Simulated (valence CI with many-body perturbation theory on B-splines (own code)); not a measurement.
Rg VIII: electric-dipole lines

Method: valence CI with perturbative core correlation (CI+MBPT): four valence electrons over a frozen Dirac-Fock core [Rn] 5f14, a basis of 7 s, 7 p, 8 d, 6 f, 4 g, 1 h functions for each j, with the one-electron correlation potential Σ1, the two-electron term Σ2, the three-electron term Σ3, Breit, model QED; selected CI, second order for the rest, scaled by the run's own slope (own B-spline code, finite nucleus).

No measured spectrum was set against this ion. As an estimate, terms of the open shell hold to 2 to 4 % of their energy, and close levels can change places; different configurations can be misplaced against each other by 1,000 to 8,000 cm⁻¹. The list stops below the first excitations out of the core. The start configuration was taken from a lighter ion of the sequence.

Lines 1 to 50 of 526 in falling wavelength, among levels below 287730 cm⁻¹, chosen from the strongest by gf and those to the six lowest levels. Wavelengths and rates use the calculated energies, so an error of 2000 cm⁻¹ moves a line at 1942 Å by 3.9 % and its rate by three times that or more. Electric multipoles are in the length gauge, E1 and E2 with the static RPA response of the core. Weak lines are less certain than strong ones. Lines between different terms over intervals too small for the method are left out, as are lines whose strength nearly cancels. The highest levels of a list are the least certain.

Levels are named by their leading jj configuration (3d3/2^4 stands for four electrons in 3d with j = 3/2), which in mixed levels can hold well under half, so a name can repeat and another be missing. Letters in brackets count levels of one name in rising energy.

```
λ vac (Å)                          Upper                       Lower   A (s⁻¹)  S (a.u.) with core polarisation  S without
     1942  (6d3/2 6d5/2^2 7p1/2) J=3 [a]            (6d5/2^3 7s) J=4  3.00e+06                         7.60e-02   1.03e-01
     1856  (6d3/2^2 6d5/2 7p1/2) J=2 [a]  (6d3/2 6d5/2^2 7s) J=3 [a]  5.37e+06                         8.47e-02   1.15e-01
     1855            (6d3/2^3 7p1/2) J=2  (6d3/2^2 6d5/2 7s) J=2 [b]  5.18e+06                         8.16e-02   1.10e-01
     1792  (6d3/2 6d5/2^2 7p1/2) J=5 [a]            (6d5/2^3 7s) J=4  2.36e+06                         7.37e-02   1.00e-01
     1739      (6d3/2^2 6d5/2 7p1/2) J=5  (6d3/2 6d5/2^2 7s) J=4 [b]  2.88e+06                         8.21e-02   1.11e-01
     1607            (6d3/2^3 7p1/2) J=1  (6d3/2^2 6d5/2 7s) J=2 [b]  1.94e+07                         1.19e-01   1.62e-01
     1538  (6d3/2^2 6d5/2 7p1/2) J=3 [c]  (6d3/2 6d5/2^2 7s) J=2 [c]  6.81e+06                         8.55e-02   1.16e-01
     1525            (6d3/2^3 7p1/2) J=2  (6d3/2^2 6d5/2 7s) J=2 [a]  8.00e+06                         7.01e-02   9.55e-02
     1470  (6d3/2^2 6d5/2 7p1/2) J=4 [a]  (6d3/2 6d5/2^2 7s) J=4 [a]  7.00e+06                         9.87e-02   1.36e-01
     1466  (6d3/2^2 6d5/2 7p1/2) J=3 [b]  (6d3/2 6d5/2^2 7s) J=3 [a]  5.68e+06                         6.18e-02   8.42e-02
     1446      (6d3/2^2 6d5/2 7p1/2) J=5  (6d3/2 6d5/2^2 7s) J=5 [a]  6.12e+06                         1.00e-01   1.38e-01
     1432  (6d3/2^2 6d5/2 7p1/2) J=3 [c]  (6d3/2 6d5/2^2 7s) J=2 [b]  6.92e+06                         7.02e-02   9.57e-02
     1360         (6d3/2^2 7s 7p1/2) J=2          (6d3/2^2 7s^2) J=2  4.77e+07                         2.96e-01   4.14e-01
     1354            (6d3/2^3 7p1/2) J=1  (6d3/2^2 6d5/2 7s) J=2 [a]  1.61e+07                         5.90e-02   8.00e-02
     1342      (6d3/2 6d5/2^2 7p1/2) J=6            (6d5/2^3 7s) J=5  9.13e+06                         1.42e-01   1.94e-01
     1340  (6d3/2^2 6d5/2 7p1/2) J=3 [b]  (6d3/2 6d5/2^2 7s) J=4 [a]  1.29e+07                         1.08e-01   1.46e-01
     1335  (6d3/2 6d5/2^2 7p1/2) J=4 [b]  (6d3/2 6d5/2^2 7s) J=3 [d]  1.08e+07                         1.14e-01   1.59e-01
     1306  (6d3/2 6d5/2^2 7p1/2) J=3 [a]  (6d3/2 6d5/2^2 7s) J=2 [b]  1.34e+07                         1.03e-01   1.45e-01
     1302  (6d3/2^2 6d5/2 7p1/2) J=2 [a]  (6d3/2^2 6d5/2 7s) J=1 [b]  6.20e+07                         3.38e-01   4.65e-01
     1294  (6d3/2^2 6d5/2 7p1/2) J=3 [c]  (6d3/2 6d5/2^2 7s) J=3 [b]  1.56e+07                         1.16e-01   1.61e-01
     1291  (6d3/2 6d5/2^2 7p1/2) J=1 [a]  (6d3/2 6d5/2^2 7s) J=2 [c]  1.65e+07                         5.25e-02   7.25e-02
     1282  (6d3/2^2 6d5/2 7p1/2) J=3 [a]  (6d3/2^2 6d5/2 7s) J=4 [b]  7.16e+06                         5.22e-02   7.19e-02
     1280  (6d3/2^2 6d5/2 7p1/2) J=4 [b]  (6d3/2 6d5/2^2 7s) J=4 [a]  7.42e+06                         6.91e-02   9.42e-02
     1273  (6d3/2 6d5/2^2 7p1/2) J=2 [b]  (6d3/2 6d5/2^2 7s) J=3 [d]  3.57e+07                         1.81e-01   2.51e-01
     1270  (6d3/2^2 6d5/2 7p1/2) J=4 [a]  (6d3/2^2 6d5/2 7s) J=3 [c]  6.58e+06                         5.99e-02   8.22e-02
     1269  (6d3/2^2 6d5/2 7p1/2) J=1 [a]      (6d3/2^2 6d5/2 7s) J=0  6.12e+07                         1.85e-01   2.55e-01
     1266  (6d3/2^2 6d5/2 7p1/2) J=2 [a]  (6d3/2^2 6d5/2 7s) J=3 [b]  4.27e+07                         2.13e-01   2.93e-01
     1247  (6d3/2 6d5/2^2 7p1/2) J=2 [c]  (6d3/2 6d5/2^2 7s) J=2 [d]  1.09e+07                         5.24e-02   7.41e-02
     1237  (6d3/2 6d5/2^2 7p1/2) J=5 [a]  (6d3/2 6d5/2^2 7s) J=4 [c]  1.92e+07                         1.97e-01   2.72e-01
     1233  (6d3/2 6d5/2^2 7p1/2) J=1 [a]      (6d3/2 6d5/2^2 7s) J=0  6.30e+07                         1.75e-01   2.42e-01
     1208  (6d3/2^2 6d5/2 7p1/2) J=3 [c]  (6d3/2 6d5/2^2 7s) J=2 [a]  2.90e+07                         1.77e-01   2.43e-01
     1208  (6d3/2^2 6d5/2 7p1/2) J=3 [a]  (6d3/2^2 6d5/2 7s) J=2 [b]  1.51e+08                         9.21e-01   1.27e+00
     1206      (6d3/2^2 6d5/2 7p1/2) J=0  (6d3/2^2 6d5/2 7s) J=1 [b]  2.74e+08                         2.37e-01   3.27e-01
     1196  (6d3/2 6d5/2^2 7p1/2) J=4 [a]  (6d3/2 6d5/2^2 7s) J=3 [b]  3.38e+07                         2.57e-01   3.54e-01
     1171  (6d3/2 6d5/2^2 7p1/2) J=4 [a]  (6d3/2 6d5/2^2 7s) J=4 [b]  2.06e+07                         1.47e-01   2.04e-01
     1170  (6d3/2 6d5/2^2 7p1/2) J=2 [a]  (6d3/2 6d5/2^2 7s) J=3 [c]  3.46e+07                         1.37e-01   1.91e-01
     1168  (6d3/2 6d5/2^2 7p1/2) J=4 [b]  (6d3/2 6d5/2^2 7s) J=5 [b]  1.25e+07                         8.86e-02   1.21e-01
     1168      (6d3/2 6d5/2^2 7p1/2) J=0  (6d3/2 6d5/2^2 7s) J=1 [b]  9.84e+07                         7.74e-02   1.07e-01
     1166  (6d3/2 6d5/2^2 7p1/2) J=3 [a]  (6d3/2 6d5/2^2 7s) J=4 [b]  2.46e+07                         1.35e-01   1.85e-01
     1152  (6d3/2^2 6d5/2 7p1/2) J=4 [a]  (6d3/2^2 6d5/2 7s) J=3 [b]  3.36e+08                         2.29e+00   3.15e+00
     1152  (6d3/2 6d5/2^2 7p1/2) J=2 [c]  (6d3/2 6d5/2^2 7s) J=3 [d]  4.08e+07                         1.54e-01   2.10e-01
     1151  (6d3/2^2 6d5/2 7p1/2) J=1 [a]  (6d3/2^2 6d5/2 7s) J=2 [b]  2.26e+08                         5.10e-01   7.05e-01
     1151  (6d3/2 6d5/2^2 7p1/2) J=2 [a]  (6d3/2 6d5/2^2 7s) J=1 [b]  2.90e+08                         1.09e+00   1.51e+00
     1148  (6d3/2 6d5/2^2 7p1/2) J=2 [b]  (6d3/2 6d5/2^2 7s) J=2 [b]  2.07e+08                         7.74e-01   1.07e+00
     1148  (6d3/2^2 6d5/2 7p1/2) J=2 [b]  (6d3/2^2 6d5/2 7s) J=1 [b]  1.23e+08                         4.60e-01   6.30e-01
     1148  (6d3/2 6d5/2^2 7p1/2) J=3 [b]  (6d3/2 6d5/2^2 7s) J=2 [c]  2.91e+08                         1.52e+00   2.10e+00
     1145      (6d3/2^2 6d5/2 7p1/2) J=5  (6d3/2^2 6d5/2 7s) J=4 [b]  3.78e+08                         3.08e+00   4.24e+00
     1145  (6d3/2^2 6d5/2 7p1/2) J=2 [c]  (6d3/2^2 6d5/2 7s) J=2 [c]  2.08e+08                         7.70e-01   1.06e+00
     1142            (6d3/2^3 7p1/2) J=2            (6d3/2^3 7s) J=2  3.12e+08                         1.14e+00   1.58e+00
     1140         (6d3/2^2 7s 7p1/2) J=2  (6d3/2 6d5/2^2 7s) J=1 [c]  2.31e+07                         8.43e-02   1.17e-01
```

The calculation behind this took 4.1 min on one thread of Arm Neoverse V1. The host was shared with other jobs, which can slow a run.
